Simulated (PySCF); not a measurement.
## Finite-field polarisability of Zn²⁺ (zinc, charge +2)

[Ar] 3d10, closed-shell 1S. Computed with PySCF 2.14 in aug-cc-pVTZ-DK (8s7p5d3f2g, 93 functions), with the spin-free X2C one-electron Hamiltonian (Gaussian nucleus). Frozen: [Ar]. Energy changes in a uniform field (μhartree):

| axis | F (au) | HF | MP2 | CCSD | CCSD(T) |
| --- | --- | --- | --- | --- | --- |
| x | 0.0096 | -100.878 | -117.828 | -111.602 | -114.211 |
| x | 0.0192 | -403.628 | -471.510 | -446.578 | -457.036 |

Q: Derive α along x at CCSD(T) from the two fields.

A: With ΔE = −αF²/2 − γF⁴/24, α = −(16 ΔE(F) − ΔE(2F))/(6F²) = 2.478 bohr³.

Q: And the mean polarisability at each level?

A: HF 2.189, MP2 2.557, CCSD 2.422, CCSD(T) 2.478 bohr³.
